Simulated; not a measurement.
Geometry optimisation, RKS B3LYP-D4/STO-3G.

Input file:

```yaml
crystal:
  periodic: [false, false, false]
  atoms:
    - { symbol: C, position_ang: [0.461, -1.7644, -1.4237] }
    - { symbol: Si, position_ang: [-0.3262, -0.3812, -0.3674] }
    - { symbol: "N", position_ang: [0.182, -0.6196, 1.3127] }
    - { symbol: Al, position_ang: [-0.7923, 0.4764, 2.4701] }
    - { symbol: Al, position_ang: [0.4097, 1.7091, -1.2092] }
    - { symbol: F, position_ang: [0.0255, 2.2183, -2.884] }
    - { symbol: Cl, position_ang: [1.5836, 3.0753, 0.125] }
    - { symbol: H, position_ang: [1.5581, -1.6489, -1.3929] }
    - { symbol: H, position_ang: [0.0772, -2.6931, -1.0276] }
    - { symbol: H, position_ang: [0.0835, -1.5775, -2.4613] }
    - { symbol: H, position_ang: [-1.7991, -0.4623, -0.4293] }
    - { symbol: H, position_ang: [1.2144, -0.2596, 1.4114] }
    - { symbol: H, position_ang: [-2.0878, 1.3873, 1.8444] }
    - { symbol: H, position_ang: [-0.6025, 0.5109, 4.0608] }
basis:
  gaussian: { orbitals: STO-3G }
hamiltonian:
  xc: b3lyp
  dispersion: d4
relax:
  f_tol: 0.02
  max_steps: 40
scf:
  lower_state_search: "off"
```

Launched with:

```bash
$ dft run input.yaml --threads 1 --pin off --max-ram 2048MiB --backend cpu --events-out ev --progress --plain --runs-dir out
```

Question: Where does it end, and by what steps?

Answer: The run converged. The force dipped under the threshold on the way, but the program's further checks kept it going. Limits of this set-up: minimal basis. After 15 steps the energy has fallen by 1.838 eV; Cl7 moved furthest, 0.80 Å.

| step | energy less start (eV) | largest force component (eV/Å) | accepted |
| --- | --- | --- | --- |
| 0 | 0.0000 | 4.143 | yes |
| 1 | -1.2968 | 2.388 | yes |
| 2 | -1.6125 | 1.344 | yes |
| 3 | -1.7131 | 2.025 | yes |
| 4 | -1.7946 | 0.540 | yes |
| 5 | -1.8148 | 0.291 | yes |
| 6 | -1.8253 | 0.253 | yes |
| 7 | -1.8338 | 0.218 | yes |
| 8 | -1.8368 | 0.033 | yes |
| 9 | -1.8375 | 0.012 | yes |
| 10 | -1.8380 | 0.089 | yes |
| 11 | -1.8382 | 0.057 | yes |
| 12 | -1.8383 | 0.022 | yes |
| 13 | -1.8384 | 0.011 | yes |
| 14 | -1.8384 | 0.022 | no |
| 15 | -1.8385 | 0.006 | yes |

```xyz
14
Properties=species:S:1:pos:R:3
C 0.418 -1.706 -1.347
Si -0.317 -0.209 -0.463
N 0.046 -0.297 1.255
Al -0.775 0.478 2.583
Al 0.413 1.771 -1.398
F 0.650 2.163 -2.958
Cl 0.863 3.350 -0.078
H 1.512 -1.736 -1.260
H 0.030 -2.642 -0.925
H 0.172 -1.701 -2.417
H -1.762 -0.281 -0.604
H 0.964 -0.751 1.442
H -2.049 1.190 2.250
H -0.179 0.343 3.950
```

Whether the end is a true minimum wasn't checked by a vibrational analysis.

Time of the run: 75 s on 1 thread of Arm Neoverse V1 (shared host), peak memory 0.21 GiB.
